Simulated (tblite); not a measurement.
Parent: `[OH:1][Si@H:2]1[CH2:3][NH:4][SiH2:5][NH:6]1` with H–O1–Si2–C3 -59°, O1–Si2–C3–N4 122°, Si2–C3–N4–Si5 7°, C3–N4–Si5–N6 -12°, N4–Si5–N6–Si2 12°, CH8N2OSi2.

Computed geometry: GFN2-xTB, gas phase. One conformer each, not checked by frequencies here.

```json
{"coordinate of the parent": "O1–Si2", "value": "1.628 Å"}
{"coordinate of the parent": "Si2–C3", "value": "1.908 Å"}
{"coordinate of the parent": "C3–N4", "value": "1.449 Å"}
{"coordinate of the parent": "N4–Si5", "value": "1.706 Å"}
{"coordinate of the parent": "Si5–N6", "value": "1.735 Å"}
{"coordinate of the parent": "Si2–N6", "value": "1.721 Å"}
{"coordinate of the parent": "O1–Si2–C3", "value": "115.9°"}
{"coordinate of the parent": "O1–Si2–N6", "value": "114.1°"}
{"coordinate of the parent": "C3–Si2–N6", "value": "96.4°"}
{"coordinate of the parent": "Si2–C3–N4", "value": "108.1°"}
{"coordinate of the parent": "C3–N4–Si5", "value": "120.7°"}
{"coordinate of the parent": "N4–Si5–N6", "value": "96.7°"}
{"coordinate of the parent": "Si2–N6–Si5", "value": "116.6°"}
```

Problem. How does the shared frame change in `[CH3:1][CH2:2][CH2:3][Si@@H:4]1[NH:5][CH2:6][Si@H:7]([OH:8])[NH:9]1` with C1–C2–C3–Si4 61°, C2–C3–Si4–N5 148°, C6–Si7–O8–H -58°, C3–Si4–N5–C6 -148°, Si4–N5–C6–Si7 25°, N5–C6–Si7–O8 113°, C6–Si7–N9–Si4 -11°, C4H14N2OSi2? Atoms pair as O1 = O8, Si2 = Si7, C3 = C6, N4 = N5, Si5 = Si4, N6 = N9 (parent first).

Solution. 
| parent | relative | value in the relative | change |
| --- | --- | --- | --- |
| O1–Si2 | O8–Si7 | 1.627 Å | -0.001 |
| Si2–C3 | Si7–C6 | 1.907 Å | -0.001 |
| C3–N4 | C6–N5 | 1.451 Å | +0.002 |
| N4–Si5 | N5–Si4 | 1.714 Å | +0.008 |
| Si5–N6 | Si4–N9 | 1.735 Å | 0.000 |
| Si2–N6 | Si7–N9 | 1.722 Å | +0.001 |
| O1–Si2–C3 | O8–Si7–C6 | 116.0° | +0.1 |
| O1–Si2–N6 | O8–Si7–N9 | 113.6° | -0.5 |
| C3–Si2–N6 | C6–Si7–N9 | 96.3° | -0.1 |
| Si2–C3–N4 | Si7–C6–N5 | 107.8° | -0.3 |
| C3–N4–Si5 | C6–N5–Si4 | 117.0° | -3.7 |
| N4–Si5–N6 | N5–Si4–N9 | 96.3° | -0.4 |
| Si2–N6–Si5 | Si7–N9–Si4 | 114.9° | -1.7 |

Of the parent's bonds, N4–Si5 changes most (+0.008 Å). Bonds of the relative outside the shared frame: C1–C2 1.522, C2–C3 1.524, C3–Si4 1.895 Å. Point group C1 → C1.

Problem. How does the shared frame change in `[OH:1][Si@@H:2]1[CH2:3][NH:4][Si@@H:5]([N:6]([SiH3:7])[SiH3:8])[NH:9]1` with H–O1–Si2–C3 60°, N4–Si5–N6–Si7 -56°, O1–Si2–C3–N4 -142°, Si2–C3–N4–Si5 29°, C3–N4–Si5–N6 -141°, N4–Si5–N9–Si2 2°, CH13N3OSi4? Atoms pair as O1 = O1, Si2 = Si2, C3 = C3, N4 = N4, Si5 = Si5, N6 = N9 (parent first).

Solution. 
```csv
parent,relative,value in the relative,change
O1–Si2,O1–Si2,1.628 Å,0.000
Si2–C3,Si2–C3,1.905 Å,-0.003
C3–N4,C3–N4,1.450 Å,+0.001
N4–Si5,N4–Si5,1.709 Å,+0.003
Si5–N6,Si5–N9,1.729 Å,-0.006
Si2–N6,Si2–N9,1.718 Å,-0.003
O1–Si2–C3,O1–Si2–C3,115.4°,-0.5
O1–Si2–N6,O1–Si2–N9,113.6°,-0.5
C3–Si2–N6,C3–Si2–N9,96.4°,0.0
Si2–C3–N4,Si2–C3–N4,106.4°,-1.7
C3–N4–Si5,C3–N4–Si5,117.3°,-3.4
N4–Si5–N6,N4–Si5–N9,98.0°,+1.3
Si2–N6–Si5,Si2–N9–Si5,115.1°,-1.5
```

Of the parent's bonds, Si5–N6 changes most (-0.006 Å). Bonds of the relative outside the shared frame: Si5–N6 1.739, N6–Si7 1.733, N6–Si8 1.736 Å. Point group C1 → C1.

Problem. How does the shared frame change in `[OH:1][Si@@H:2]1[CH2:3][NH:4][Si@H:5]([CH2:6][SiH3:7])[NH:8]1` with H–O1–Si2–C3 58°, N4–Si5–C6–Si7 -167°, O1–Si2–C3–N4 -115°, Si2–C3–N4–Si5 -21°, C3–N4–Si5–C6 143°, N4–Si5–N8–Si2 -20°, C2H12N2OSi3? Atoms pair as O1 = O1, Si2 = Si2, C3 = C3, N4 = N4, Si5 = Si5, N6 = N8 (parent first).

Solution. 
```tsv
parent	relative	value in the relative	change
O1–Si2	O1–Si2	1.627 Å	-0.001
Si2–C3	Si2–C3	1.907 Å	-0.001
C3–N4	C3–N4	1.451 Å	+0.002
N4–Si5	N4–Si5	1.714 Å	+0.008
Si5–N6	Si5–N8	1.734 Å	-0.001
Si2–N6	Si2–N8	1.720 Å	-0.001
O1–Si2–C3	O1–Si2–C3	115.9°	0.0
O1–Si2–N6	O1–Si2–N8	114.0°	-0.1
C3–Si2–N6	C3–Si2–N8	96.4°	0.0
Si2–C3–N4	Si2–C3–N4	107.9°	-0.2
C3–N4–Si5	C3–N4–Si5	117.9°	-2.8
N4–Si5–N6	N4–Si5–N8	96.5°	-0.2
Si2–N6–Si5	Si2–N8–Si5	115.4°	-1.2
```

Of the parent's bonds, N4–Si5 changes most (+0.008 Å). Bonds of the relative outside the shared frame: Si5–C6 1.891, C6–Si7 1.889 Å. Point group C1 → C1.

Problem. How does the shared frame change in `[NH2:1][Si@@H:2]1[NH:3][CH2:4][Si@H:5]([OH:6])[NH:7]1` with H–N1–Si2–N3 51° and -172°, C4–Si5–O6–H -59°, N1–Si2–N3–C4 -147°, Si2–N3–C4–Si5 20°, N3–C4–Si5–O6 115°, C4–Si5–N7–Si2 -10°, CH9N3OSi2? Atoms pair as O1 = O6, Si2 = Si5, C3 = C4, N4 = N3, Si5 = Si2, N6 = N7 (parent first).

Solution. 
```json
{"parent": "O1–Si2", "relative": "O6–Si5", "value in the relative": "1.629 Å", "change": "+0.001"}
{"parent": "Si2–C3", "relative": "Si5–C4", "value in the relative": "1.908 Å", "change": "0.000"}
{"parent": "C3–N4", "relative": "C4–N3", "value in the relative": "1.449 Å", "change": "0.000"}
{"parent": "N4–Si5", "relative": "N3–Si2", "value in the relative": "1.710 Å", "change": "+0.004"}
{"parent": "Si5–N6", "relative": "Si2–N7", "value in the relative": "1.742 Å", "change": "+0.007"}
{"parent": "Si2–N6", "relative": "Si5–N7", "value in the relative": "1.720 Å", "change": "-0.001"}
{"parent": "O1–Si2–C3", "relative": "O6–Si5–C4", "value in the relative": "116.1°", "change": "+0.2"}
{"parent": "O1–Si2–N6", "relative": "O6–Si5–N7", "value in the relative": "113.8°", "change": "-0.3"}
{"parent": "C3–Si2–N6", "relative": "C4–Si5–N7", "value in the relative": "96.3°", "change": "-0.1"}
{"parent": "Si2–C3–N4", "relative": "Si5–C4–N3", "value in the relative": "108.0°", "change": "-0.1"}
{"parent": "C3–N4–Si5", "relative": "C4–N3–Si2", "value in the relative": "118.4°", "change": "-2.3"}
{"parent": "N4–Si5–N6", "relative": "N3–Si2–N7", "value in the relative": "96.2°", "change": "-0.5"}
{"parent": "Si2–N6–Si5", "relative": "Si5–N7–Si2", "value in the relative": "115.5°", "change": "-1.1"}
```

Of the parent's bonds, Si5–N6 changes most (+0.007 Å). Bonds of the relative outside the shared frame: N1–Si2 1.722 Å. Point group C1 → C1.

Timing: 5 timed runs behind this (GFN2-xTB geometry optimisation; inputs of 14 to 23 atoms) needed 0.64 to 4.6 s of wall time each (median 2.8 s), on one thread of Arm Neoverse N1 or Arm Neoverse V1. The hosts were shared, so the times are rough.
